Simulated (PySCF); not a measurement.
C5H13O2Si (SMILES [CH2][SiH](OCC)OCC), doublet, geometry from GFN2-xTB. Base run: PySCF with MP2/3-21G.

Input for PySCF:
```python
from pyscf import gto, scf, mp

mol = gto.Mole()
mol.atom = '''
    C    -0.536084    1.597414   -1.871818
    Si   -0.117366    0.938428   -0.195228
    O    -1.026667   -0.322038    0.287788
    C    -2.410923   -0.385947    0.474641
    C    -2.770103   -1.681093    1.188585
    O     1.396561    0.400618   -0.356988
    C     2.182253   -0.314634    0.555323
    C     3.411890   -0.861197   -0.154675
    H    -1.554598    1.742978   -2.184757
    H     0.202538    1.999012   -2.539716
    H    -0.216313    1.979108    0.846769
    H    -2.747467    0.477240    1.062355
    H    -2.908769   -0.341472   -0.502234
    H    -2.431122   -2.531904    0.603410
    H    -2.285934   -1.715382    2.161227
    H    -3.846348   -1.746372    1.323586
    H     1.596478   -1.134162    0.986002
    H     2.482845    0.355616    1.371043
    H     3.986719   -0.043298   -0.581160
    H     3.108586   -1.525987   -0.958968
    H     4.035169   -1.409270    0.546898
'''
mol.basis = '3-21g'
mol.charge = 0
mol.spin = 1
mol.verbose = 4
mol.build()

mf = scf.UHF(mol)
mf.kernel()

pt = mp.MP2(mf, frozen=12)
pt.kernel()
print('E(MP2) = %.10f' % pt.e_tot)
mf.analyze()
```

Each row names what was changed in the base input (with any setting that the change needs).

| change | basis functions | E (Eh) | MP2 correlation (Eh) | SCF-reference HOMO (eV) | SCF-reference dipole (D) | core-seconds (rough) |
|---|---|---|---|---|---|---|
| base | 102 | -632.87704 | -0.70726 | -10.50 | 1.67 | 3 |
| basis = STO-3G | 57 | -628.23927 | -0.33601 | -8.30 | 1.17 | 3 |
| basis = 6-31G | 102 | -636.09779 | -0.71671 | -10.54 | 1.90 | 10 |
| basis = pcseg-0 | 102 | -634.93236 | -0.71883 | -10.63 | 1.87 | 6 |
| basis = 6-31G* | 142 | -636.63648 | -1.04478 | -10.34 | 1.25 | 20 |
| basis = def2-SV(P) | 142 | -636.26870 | -1.04314 | -10.48 | 1.28 | 20 |

Totals compare only among sets that treat the same electrons; sets with core potentials leave the core out.

Open shells are given as the SCF converged; they aren't shown to be the lowest states, and a large step between rows can be another state.
